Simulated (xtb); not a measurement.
xtb input (GFN1-xTB):

```bash
xtb mol.xyz --gfn 1 --sp --chrg -1 --uhf 1
```
mol.xyz:
```
4

V     -0.05181112     0.01087036    -0.03127646
O     -1.23871024    -1.12010977    -0.12892581
O     -0.29708743     1.44233169    -0.79817867
F      1.49755967    -0.31419930     0.90402161
```

End of the output:

```
         :::::::::::::::::::::::::::::::::::::::::::::::::::::
         ::                     SUMMARY                     ::
         :::::::::::::::::::::::::::::::::::::::::::::::::::::
         :: total energy             -16.178553903693 Eh    ::
         :: gradient norm              0.067150537666 Eh/a0 ::
         :: HOMO-LUMO gap              1.389246178500 eV    ::
         ::.................................................::
         :: SCC energy               -16.204566493661 Eh    ::
         :: -> electrostatic           0.308873521325 Eh    ::
         :: repulsion energy           0.026754012018 Eh    ::
         :: dispersion energy         -0.000741422050 Eh    ::
         :: halogen bond corr.         0.000000000000 Eh    ::
         :: add. restraining           0.000000000000 Eh    ::
         :: total charge              -1.000000000000 e     ::
         :::::::::::::::::::::::::::::::::::::::::::::::::::::

           -------------------------------------------------
          |                Property Printout                |
           -------------------------------------------------

    * Orbital Energies and Occupations

         #    Occupation            Energy/Eh            Energy/eV
      -------------------------------------------------------------
         1        2.0000           -0.6196912             -16.8627
         2        2.0000           -0.5565747             -15.1452
         3        2.0000           -0.5266525             -14.3309
         4        2.0000           -0.3368026              -9.1649
         5        2.0000           -0.3251708              -8.8483
         6        2.0000           -0.3208609              -8.7311
         7        2.0000           -0.3105464              -8.4504
         8        2.0000           -0.3053999              -8.3104
         9        2.0000           -0.3007811              -8.1847
        10        2.0000           -0.2947768              -8.0213
        11        2.0000           -0.2904053              -7.9023
        12        2.0000           -0.2803123              -7.6277
        13        1.0000           -0.2309477              -6.2844 (HOMO)
        14                         -0.1798939              -4.8952 (LUMO)
        15                         -0.1522920              -4.1441
        16                         -0.1112807              -3.0281
        17                         -0.1090733              -2.9680
        18                          0.0119151               0.3242
        19                          0.0601237               1.6360
        20                          0.3969535              10.8017
        21                          0.4944500              13.4547
      -------------------------------------------------------------
                  HL-Gap            0.0510539 Eh            1.3892 eV
             Fermi-level           -0.2305254 Eh           -6.2729 eV

  Mulliken/CM5 charges         n(s)   n(p)   n(d)
     1V     0.73526  1.31235   1.105  0.987  2.173
     2O    -0.63692 -0.87392   1.654  4.983  0.000
     3O    -0.63692 -0.87392   1.654  4.983  0.000
     4F    -0.46142 -0.56450   1.795  5.667  0.000

Wiberg/Mayer (AO) data.
largest (>0.10) Wiberg bond orders for each atom

 ---------------------------------------------------------------------------
     #   Z sym  total        # sym  WBO       # sym  WBO       # sym  WBO
 ---------------------------------------------------------------------------
     1  23 V    4.881 --     2 O    2.019     3 O    2.019     4 F    0.843
     2   8 O    2.196 --     1 V    2.019     3 O    0.123
     3   8 O    2.196 --     1 V    2.019     2 O    0.123
     4   9 F    0.952 --     1 V    0.843
 ---------------------------------------------------------------------------

Topologies differ in total number of bonds
Writing topology from bond orders to xtbtopo.mol

 dipole moment from electron density (au)
     X       Y       Z
   1.0957  -0.2299   0.6615  total (Debye):    3.305

           -------------------------------------------------
          | TOTAL ENERGY              -16.178553903693 Eh   |
          | GRADIENT NORM               0.067150537666 Eh/α |
          | HOMO-LUMO GAP               1.389246178500 eV   |
           -------------------------------------------------

------------------------------------------------------------------------
------------------------------------------------------------------------
 total:
 SCF:
Note: The following floating-point exceptions are signalling: IEEE_UNDERFLOW_FLAG IEEE_DENORMAL
normal termination of xtb
```
